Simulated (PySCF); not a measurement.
PySCF 2.14 calculation with coordinates at the GFN2-xTB level and shieldings: GIAO PBE0/pcSseg-1; one averaged value for each set of equivalent atoms, no solvent, non-relativistic Hamiltonian, one computed conformer.

δ = σ(ref) − σ, references computed at the same level: 1H (σref 31.72) and 13C (σref 186.93) against TMS. Shifts are as computed. Against solution values, carbons near 30 ppm lie about +3 ppm off and those near 130 ppm about +5 ppm; carbons on Cl a further +6 ppm. Of 1211 compounds with measured shifts, 218 miss one by over three times the rms of a fit or turn the order of signals round; such compounds aren't used in these exercises. Carbons bonded to Cl come out too deshielded.

(1) Order these molecules by the shift of their most shielded carbon, lowest δ first.
A. Cc1ccpc(Cl)p1
B. C=C(C)[C@H]1C=NCCC1
C. CCCc1ccn(C)c1

(2) Order these molecules by the shift of their most shielded carbon-bound hydrogen, lowest δ first.
A. C=C(C)[C@H]1C=NCCC1
B. C#CC/C(=N\C)C(C)C
C. C#CC1=C[SiH2][C@H]1Cl

(3) How many 13C and 1H signals does each give (equivalence by symmetry and fast rotation, but not about amide C–N or C=N bonds)? `C=C(C)[C@H]1C=NCCC1`, `CCCc1ccn(C)c1`, `C#CC/C(=N\C)C(C)C`, `Cc1ccpc(Cl)p1`, `C#CC1=C[SiH2][C@H]1Cl`

Results:

(1) C (14.2 ppm, methyl carbon), B (21.3 ppm, allylic methyl carbon), A (28.9 ppm, methyl carbon on an aromatic ring).

(2) B (1.10 ppm, hydrogen on a methyl carbon), A (1.58 ppm, hydrogen on an sp3 CH2 in a ring), C (3.15 ppm, hydrogen on a terminal alkyne carbon).

(3) C=C(C)[C@H]1C=NCCC1: 8 C, 11 H; CCCc1ccn(C)c1: 8 C, 7 H; C#CC/C(=N\C)C(C)C: 7 C, 5 H; Cc1ccpc(Cl)p1: 5 C, 3 H; C#CC1=C[SiH2][C@H]1Cl: 5 C, 5 H.

Run times: 5 timed runs behind this (PBE0/pcSseg-1 NMR shielding; inputs of 12 to 22 atoms) took 22 to 72 s of wall time each (median 45 s), on one thread of various Arm Neoverse processors (where recorded). Some hosts were shared with other jobs.
